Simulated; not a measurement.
A geometry optimisation was started from the structure below. C2H8FSi2 (charge +1), drawn as C[SiH2][SiH2][CH+]F.

```xyz
13

C      1.9014     0.2550     1.0708
Si     0.7514     1.2744     0.0564
Si    -0.6106    -0.0743    -1.0876
C     -1.5583    -1.1482     0.1086
F      2.7370    -0.6284     0.4676
H      1.9054     0.3553     2.1504
H      1.5239     2.1030    -0.8807
H     -0.0464     2.1379     0.9393
H     -1.5523     0.7327    -1.8771
H      0.1853    -0.9253    -1.9840
H     -0.8456    -1.7552     0.7039
H     -2.1551    -0.5061     0.7884
H     -2.2361    -1.8207    -0.4560
```
Charge +1, spin multiplicity 1.

Q: Where does a relaxation with PBE-D3(BJ)/def2-TZVP, restricted as run take it?

A: After 25 energy evaluations the energy has fallen by 40.3 kcal/mol and it rearranges. Against the intended bonding: Newly counted as bonds: C1–Si3 (3.33 → 1.90 Å), Si2–H9 (3.06 → 1.66 Å). The end point (C1): minimum.

Final geometry:
```xyz
13

C      1.3785     0.0927     0.5642
Si     0.6880     1.7399    -0.1074
Si    -0.0044    -0.6848    -0.4858
C     -1.5801    -1.2893     0.2618
F      2.6583    -0.1978     0.1206
H      1.2916    -0.0391     1.6520
H      1.4519     2.3873    -1.2000
H     -0.2226     2.5289     0.7587
H     -0.4461     0.9129    -0.9943
H      0.4712    -1.1472    -1.8135
H     -1.4278    -2.3373     0.5683
H     -1.8624    -0.7072     1.1493
H     -2.3961    -1.2587    -0.4739
```

Another start of this set ends 63.8 kcal/mol lower at this level (bonds 5 C–H, 3 C–Si, 1 F–Si, 4 H–Si, 1 Si–Si; C1). Bonds are judged by distance (1.2 times the sum of covalent radii, 1.32 for bridging hydrogen, 1.5 where pieces are held stiffly; atoms across a flat four-ring of two O, N, S or halogen bridges, and doubly bridged s-block atoms, are not joined).
